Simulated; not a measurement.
Minus the highest occupied eigenvalue as an estimate of the ionisation energy, Cm40+ to Cm59+. The LB94 potential has the -1/r tail that LDA and GGA lack but no energy functional. All-electron calculation, non-relativistic Kohn-Sham, LB94 model potential, spin-polarised, spherical densities, point nucleus; open shells are filled with parallel spins first (spin-orbit coupling, left out, can overturn this in heavy ions); relativity is left out, which matters for an element this heavy. Program: a radial shooting solver on a logarithmic mesh with Libxc functionals.

species   configuration     HOMO  -e(HOMO) (eV)  <r> (bohr)  IE, NIST (eV)    kind
Cm40+    [Kr] 4d10 4f10  4f down         1890.8       0.299           1810  theory
Cm41+     [Kr] 4d10 4f9  4f down         1963.7       0.296           1890  theory
Cm42+     [Kr] 4d10 4f8  4f down         2037.5       0.294           1980  theory
Cm43+     [Kr] 4d10 4f7    4f up         2126.1       0.291           2060  theory
Cm44+     [Kr] 4d10 4f6    4f up         2202.5       0.288           2160  theory
Cm45+     [Kr] 4d10 4f5    4f up         2279.9       0.286           2240  theory
Cm46+     [Kr] 4d10 4f4    4f up         2358.2       0.283           2320  theory
Cm47+     [Kr] 4d10 4f3    4f up         2437.4       0.281           2410  theory
Cm48+     [Kr] 4d10 4f2    4f up         2517.6       0.279           2490  theory
Cm49+     [Kr] 4d10 4f1    4f up         2598.6       0.276           2580  theory
Cm50+         [Kr] 4d10       4d         2982.6       0.304           2976  theory
Cm51+          [Kr] 4d9  4d down         3057.3       0.302           3050  theory
Cm52+          [Kr] 4d8  4d down         3132.6       0.300           3125  theory
Cm53+          [Kr] 4d7  4d down         3208.4       0.299           3207  theory
Cm54+          [Kr] 4d6  4d down         3284.7       0.297           3284  theory
Cm55+          [Kr] 4d5    4d up         3373.3       0.296           3360  theory
Cm56+          [Kr] 4d4    4d up         3451.1       0.294           3515  theory
Cm57+          [Kr] 4d3    4d up         3529.4       0.293           3593  theory
Cm58+          [Kr] 4d2    4d up         3608.2       0.291           3679  theory
Cm59+          [Kr] 4d1    4d up         3687.6       0.290           3758  theory

Reference values: NIST Atomic Spectra Database (exp. = measured, semi-emp. = semi-empirical, theory = theoretical value adopted there). Relativity is left out here, which matters for elements this heavy. Open shells are spherical and high-spin; term and fine-structure splittings are not resolved.

Timing: 20 timed runs behind this took 0.18 to 0.22 s of wall time each (median 0.2 s), on one thread (processor not recorded).
